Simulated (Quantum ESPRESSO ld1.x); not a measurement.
Results of a calculation; reference values are marked as such.
Question: The mean radii <r> (bohr) of the occupied orbitals of an atom or ion are listed with their occupations. Code: ld1.x of Quantum ESPRESSO 7.5. Model: scalar-relativistic Kohn-Sham, PW91, spin-unpolarised, spherical densities, point nucleus.

orbital  occ.      <r>
1s          2  0.01363
2s          2  0.05726
2p          6  0.05340
3s          2   0.1478
3p          6   0.1521
3d         10   0.1383
4s          2   0.3201
4p          6   0.3449
4d         10   0.3580
4f         14   0.3545
5s          2   0.6664
5p          6   0.7502
5d         10   0.8797
6s          2    1.443
6p          6    1.732
5f          2    1.331
7d          1    5.205

Name the element and its charge.

Answer: Z = 92, uranium, charge +3: U3+ in [Rn] 5f2 7d1. The 1s radius gives Z: for a bare nucleus <r> = (2 gamma + 1)/(2Z) with gamma = sqrt(1 - (Z/c)^2), 0.01349 bohr for Z = 92, and screening makes it slightly larger (0.01363 here). The occupations add up to 89, and the charge is Z minus that.

The calculation behind this took 1.6 s of wall time on one thread (processor not recorded).
